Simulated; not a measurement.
Reactions of `[OH][GeH2][CH2][SiH3]`.

Computed with an electronic-structure code on PBE0-D4/def2-TZVP structures; ΔE is electronic, products minus reactants. CBS: MP2 limit from def2 TZ/QZ plus the TZ coupled-cluster correction, frozen cores. This one scheme is used for every species. Functionals use def2-TZVPP. B3LYP here is the variant with VWN-RPA as its local correlation; programs differ in this. def2 core potentials past Kr. For Ga, Ge, Sn, Te outer-core shells are correlated without core-valence functions, which leaves a few kJ/mol of doubt a bond. Scalar relativity is left out up to krypton. Each species was taken in one conformer, which may not be the lowest. Close contacts that the SMILES don't draw, and that count in the energies: Ga···Cl 2.78 Å in `Cl[SiH2][CH2][GaH2]`.

| reaction | CCSD(T)/CBS(def2) (kJ/mol) |
| --- | --- |
| `[OH][GeH2][CH2][SiH3]` + `OB(Cl)O[SiH3]` → `OB([SiH3])O[SiH3]` + `[OH][GeH2][CH2]Cl` | ? |
| `[OH][GeH2][CH2][SiH3]` + `[OH][SnH3]` → `[SiH3]C[O][SnH3]` + `[OH][GeH3]` | 115 |
| `[OH][GeH2][CH2][SiH3]` + H₂Te → `[OH][GeH2][TeH]` + `C[SiH3]` | -72 |
| `[OH][GeH2][CH2][SiH3]` + NH₃ → `[NH2][GeH2][CH2][SiH3]` + H₂O | ? |
| `[OH][GeH2][CH2][SiH3]` + `Cl[SiH2][CH2][GaH2]` → `[SiH3][SiH2][CH2][GaH2]` + `[OH][GeH2][CH2]Cl` | 189 |
| `[OH][GeH2][CH2][SiH3]` + BH₃ → `[BH2][GeH2][CH2][SiH3]` + H₂O | ? |
| `[OH][GeH2][CH2][SiH3]` + silanol → `[OH][GeH2][O][SiH3]` + `C[SiH3]` | -60 |
| `[OH][GeH2][CH2][SiH3]` + `OBN[SiH2]O` → `O[SiH2][NH][GeH2][OH]` + `OBC[SiH3]` | 55 |
| `[OH][GeH2][CH2][SiH3]` + PH₃ → `[SiH3][CH2][GeH2][PH2]` + H₂O | -3 |
| `[OH][GeH2][CH2][SiH3]` + `N[SiH3]` → `[OH][GeH2][NH][SiH3]` + `C[SiH3]` | -33 |

(1) Fill in the missing values. (Estimate.)

Largest T1 diagnostic: 0.014, for `[OH][SnH3]`.

Answers

(1) The program gave: `[OH][GeH2][CH2][SiH3]` + `OB(Cl)O[SiH3]` → `OB([SiH3])O[SiH3]` + `[OH][GeH2][CH2]Cl`: +182.7 kJ/mol; `[OH][GeH2][CH2][SiH3]` + NH₃ → `[NH2][GeH2][CH2][SiH3]` + H₂O: +22.9 kJ/mol; `[OH][GeH2][CH2][SiH3]` + BH₃ → `[BH2][GeH2][CH2][SiH3]` + H₂O: +30.9 kJ/mol.

Wall-clock times of runs on species here (3 to 13 atoms): PBE0-D4/def2-TZVPP single point (26 runs), 0.2 to 5.5 s each on 2 to 4 threads, plus one NVIDIA H100 GPU for one of the runs; CCSD(T)/def2-TZVPP single point (26 runs), 0.3 s to 5.3 min each on 2 to 4 threads, plus one NVIDIA H100 GPU for one of the runs. They ran on various AMD EPYC, Arm Neoverse and Intel Xeon processors (where recorded). Some hosts and some GPUs were shared, so the times are rough. The program was a development build.
